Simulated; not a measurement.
Problem. All-electron atom: Pu in [Rn] 5f6 6d0.5 7s0.5 7p1 (fractional occupations, a model configuration). All-electron calculation, scalar-relativistic Kohn-Sham, LDA (Slater exchange, Perdew-Wang correlation), spin-polarised, spherical densities, finite nucleus; open shells are filled with parallel spins first (spin-orbit coupling, left out, can overturn this in heavy ions); Fermi nuclear charge, rms radius 5.8948 fm. Program: a radial shooting solver on a logarithmic mesh with Libxc functionals. Some entries of the table are withheld. Estimate them.

| orbital | occ. | eigenvalue (Ry) | <r^2> (bohr^2) | r(max) (bohr) |
|---|---|---|---|---|
| 1s up | 1 | -8973.120 | 0.0002467 | 0.007824 |
| 1s down | 1 | -8973.120 | 0.0002467 | 0.007824 |
| 2s up | 1 | -1691.883 | 0.003674 | 0.04676 |
| 2s down | 1 | -1691.880 | 0.003674 | 0.04676 |
| 2p up | 3 | -1396.591 | 0.003318 | 0.04017 |
| 2p down | 3 | -1396.589 | 0.003318 | 0.04017 |
| 3s up | 1 | -430.1048 | 0.02353 | 0.1325 |
| 3s down | 1 | -430.0641 | 0.02353 | 0.1325 |
| 3p up | 3 | -348.5236 | 0.02542 | 0.1358 |
| 3p down | 3 | -348.4816 | 0.02541 | 0.1357 |
| 3d up | 5 | -279.6898 | 0.02119 | 0.1110 |
| 3d down | 5 | -279.6558 | 0.02119 | 0.1110 |
| 4s up | 1 | -110.8418 | 0.1081 | 0.2946 |
| 4s down | 1 | -110.8110 | 0.1081 | 0.2946 |
| 4p up | 3 | -84.19329 | 0.1268 | 0.3159 |
| 4p down | 3 | -84.16473 | 0.1268 | 0.3159 |
| 4d up | 5 | -58.08294 | 0.1380 | 0.3187 |
| 4d down | 5 | -58.05166 | 0.1379 | 0.3187 |
| 4f up | 7 | -30.68752 | 0.1355 | 0.2752 |
| 4f down | 7 | -30.64388 | 0.1353 | 0.2753 |
| 5s up | 1 | -24.85056 | 0.4574 | 0.6085 |
| 5s down | 1 | -24.71110 | 0.4556 | 0.6078 |
| 5p up | 3 | -16.50370 | 0.5844 | 0.6773 |
| 5p down | 3 | -16.32678 | 0.5815 | 0.6762 |
| 5d up | 5 | -7.92422 | 0.8105 | 0.7638 |
| 5d down | 5 | -7.71030 | 0.8061 | 0.7616 |
| 6s up | 1 | -3.75686 | 2.235 | 1.291 |
| 6s down | 1 | -3.53267 | 2.266 | 1.294 |
| 6p up | 3 | -1.79190 | 3.538 | 1.555 |
| 6p down | 3 | -1.60960 | 3.641 | 1.567 |
| 7s up | 0.5 | -0.38053 | (1) | 3.375 |
| 5f up | 6 | (2) | 2.561 | 0.9946 |
| 7s down | 0 | -0.28431 | (3) | 3.451 |
| 6d up | 0.5 | -0.20588 | 13.60 | 2.416 |
| 7p up | 1 | -0.13970 | 38.67 | (4) |
| 6d down | 0 | -0.09904 | 18.10 | 2.515 |
| 5f down | 0 | (5) | 3.111 | 0.9933 |
| 7p down | 0 | -0.07708 | 53.23 | (6) |

Solution. 
(1) 7s up <r^2> (bohr^2): 17.75
(2) 5f up eigenvalue (Ry): -0.29904
(3) 7s down <r^2> (bohr^2): 19.64
(4) 7p up r(max) (bohr): 4.923
(5) 5f down eigenvalue (Ry): -0.08251
(6) 7p down r(max) (bohr): 5.476

Timing: the run behind this needed 0.29 s (wall time) on one thread (processor not recorded).
